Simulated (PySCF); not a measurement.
From one molecule to another.

First species: Ni(AsH3)3(CO), CH₉As₃NiO (singlet state).
SMILES: `[O+]#[C-]->[Ni](<-[AsH3])(<-[AsH3])<-[AsH3]`

Second species: C7H11N2 (charge +1).
Atom-mapped SMILES: `[CH3:1][C:2](/[CH:3]=[CH:4]/[C:5]#[N:6])=[N+:7]([CH3:8])[CH3:9]` (hydrogens: H10, H11, H12 on C1; H13 on C3; H14 on C4; H15, H16, H17 on C8; H18, H19, H20 on C9)

Levels: B3LYP/def2-SVPD for HOMO energy, LUMO energy, HOMO–LUMO gap, static isotropic polarisability and electronic spatial extent ⟨r²⟩ about the centre of nuclear charge; TDDFT B3LYP/def2-SVPD for lowest singlet excitation; PBE0-D3(BJ)/def2-SVP for rotational constant A and rotational constant C. Geometries: PBE0-D3(BJ)/def2-SVP. Each species is one conformer at its optimised geometry, gas phase, non-relativistic unless stated. Electronic properties by PySCF.

Dipoles, sizes and rotational constants follow the conformer. The torsions of the flexible species, by atom-mapped SMILES:
- `[CH3:1][C:2](/[CH:3]=[CH:4]/[C:5]#[N:6])=[N+:7]([CH3:8])[CH3:9]`: C1–C2–C3–C4 -11°

| property | column X | column Y |
| --- | --- | --- |
| HOMO energy | -5.76 eV | -12.35 eV |
| LUMO energy | -0.64 eV | -7.85 eV |
| HOMO–LUMO gap | 5.12 eV | 4.50 eV |
| lowest singlet excitation | 3.78 eV | 4.35 eV |
| static isotropic polarisability | 153.4 au | 105.7 au |
| electronic spatial extent ⟨r²⟩ about the centre of nuclear charge | 2575 bohr² | 1675 bohr² |
| rotational constant A | 0.615 GHz | 3.671 GHz |
| rotational constant C | 0.470 GHz | 0.646 GHz |

**Question.** Which column belongs to which species?

**Answer.** Column X is the first species and column Y the second. The first has 15 atoms and 150 electrons, the second 20 and 66; their charges are 0 and +1, their HOMO energies -5.76 eV and -12.35 eV.

**Question.** How does each property change from the first species to the second?

**Answer.** HOMO energy -6.59 eV; LUMO energy -7.21 eV; HOMO–LUMO gap -0.62 eV; lowest singlet excitation +0.57 eV; static isotropic polarisability -47.7 au; electronic spatial extent ⟨r²⟩ about the centre of nuclear charge -900 bohr²; rotational constant A +3.056 GHz; rotational constant C +0.176 GHz.

On the first: The principal polarisabilities are 145.6, 156.7 and 158.0 au; their mean is the isotropic value. In wavenumbers S1 is 30500 cm⁻¹ (1 eV = 8065.54 cm⁻¹). The calculation is non-relativistic and has no spin–orbit coupling, an omission that weighs most on arsenic.

On the second: S1 lies 0.15 eV below the HOMO–LUMO gap; its leading configuration is HOMO−1→LUMO, weight 0.98. The principal polarisabilities are 60.6, 88.8 and 167.6 au; their mean is the isotropic value.

Wall time of the runs with 15 to 20 atoms in the input: TDDFT B3LYP/def2-SVPD (2 runs), 2.5 to 2.6 min each; PBE0-D3(BJ)/def2-SVP geometry optimisation (2 runs), 8.9 to 9 min each. They ran on one thread of Arm Neoverse V1 (where recorded). Each time covers all that its run computed. Some hosts were shared with other jobs.
